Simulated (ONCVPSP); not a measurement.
**Tb (Z = 65): ONCV pseudisation with LDA (Perdew-Wang 92), scalar-relativistic reference atom.**

- Element: Tb (Z = 65)
- Generator: ONCVPSP 4.0.1
- Type: optimised norm-conserving Vanderbilt (ONCV)
- Functional: LDA (Perdew-Wang 92)
- Relativity: scalar-relativistic
- Frozen core: [Kr] 4d10
- Valence charge: 19
- Reference configuration: 4f9 5s2 5p6 6s2
- Partial waves: 5s+6s: rc 2.55 bohr, ncon 4, nbas 8, qcut 4.1 1/bohr, 2 projectors; 5p: rc 2.30 bohr, ncon 4, nbas 8, qcut 5.3 1/bohr, 2 projectors, debl 0.8 Ha; d scattering state at 0.02 Ha: rc 1.95 bohr, ncon 4, nbas 7, qcut 4.1 1/bohr, 2 projectors, debl 0.3 Ha; 4f: rc 0.75 bohr, ncon 3, nbas 8, qcut 18.9 1/bohr, 2 projectors, debl 2.2 Ha
- Local potential: polynomial inside 0.65 bohr (lpopt 5, dvloc0 0 Ha)
- Core correction: Teter function, fcfact 4.25, rcfact 1.05

All-electron outer shells of the reference configuration (LDA (PZ), scalar-relativistic, ld1.x):

```json
{"shell": "5s", "level (eV)": "-47.62", "outermost node (bohr)": "0.64", "outermost maximum (bohr)": "1.18"}
{"shell": "5p", "level (eV)": "-24.94", "outermost node (bohr)": "0.69", "outermost maximum (bohr)": "1.35"}
{"shell": "6s", "level (eV)": "-3.86", "outermost node (bohr)": "1.60", "outermost maximum (bohr)": "3.45"}
{"shell": "4f", "level (eV)": "-3.24", "outermost node (bohr)": "–", "outermost maximum (bohr)": "0.56"}
```

Q: Does this generation succeed?

A: No. ONCVPSP 4.0.1 stopped with "sratom123: lschfb convergence ERROR n,l,iter= 4 3 4": the all-electron bound-state solver failed for one shell.

Cost: the ONCVPSP run behind this lasted 0.04 s of wall time on one thread (processor not recorded).
